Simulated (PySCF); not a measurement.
# Magnetisability: SMILES C#C/C=C/S(=O)(=O)CC#C, C7H6O2S

Geometry (Å), atoms numbered from 1 in this order:
```xyz
16

C     2.9875    0.6157    2.3458
C     2.2220    0.2016    1.5171
C     1.3227   -0.3037    0.5615
C     0.8740    0.3674   -0.4907
S    -0.2674   -0.4473   -1.5982
O    -0.4233   -1.8121   -1.1788
O     0.1343   -0.1935   -2.9558
C    -1.8551    0.4457   -1.3181
C    -2.0328    0.6054    0.0925
C    -2.1196    0.7192    1.2815
H     3.6578    0.9758    3.0687
H     0.9777   -1.3209    0.7042
H     1.1475    1.3718   -0.7585
H    -1.7716    1.3964   -1.8397
H    -2.6353   -0.1691   -1.7625
H    -2.2261    0.8241    2.3196
```

Level of theory: GIAO KT3/pcSseg-1 magnetisability, rotational g tensor and spin-rotation constants, non-relativistic, gas phase (PySCF 2.14.0). Geometry: GFN2-xTB.

What are the magnetisability and the molar susceptibility?

Isotropic -1374 × 10⁻³⁰ J/T², or -82.7 × 10⁻⁶ cm³/mol; principal values -1514, -1343, -1264 × 10⁻³⁰ J/T², anisotropy 221 × 10⁻³⁰ J/T² (root of half the summed squared differences of the principal values). The susceptibility is in cgs units.

Split it along the inertial axes a, b, c into diamagnetic and paramagnetic parts about the centre of mass, with the quadrupole moment.


```csv
axis,χ (10⁻⁶ cm³/mol),diamagnetic (10⁻⁶ cm³/mol),paramagnetic (10⁻⁶ cm³/mol),summed x² of all electrons (Å²),quadrupole Θ (D Å)
a,-80.7,-808.8,728.1,300.7,+13.23
b,-91.2,-1473.0,1381.8,144.1,-7.52
c,-76.3,-1887.1,1810.8,46.5,-5.71
```
Anisotropies 2χaa − χbb − χcc = +6.1 and 2χbb − χaa − χcc = -25.3 × 10⁻⁶ cm³/mol. Θ is traceless in Buckingham's convention.

And the rotational g tensor?


| axis | rotational constant (GHz) | g | nuclear part | electronic part |
| --- | --- | --- | --- | --- |
| a | 1.6662 | -0.0290 | 0.5409 | -0.5700 |
| b | 0.8469 | -0.0057 | 0.5440 | -0.5498 |
| c | 0.6450 | -0.0092 | 0.5395 | -0.5487 |

Asymmetric top; isotopes 12C, 1H, 16O, 32S; no vibrational averaging.

The PySCF run behind this (16 atoms in its input) took 1.9 min on one thread of Arm Neoverse N1, with a peak memory of 0.72 GiB. The host was shared, so the time is rough.
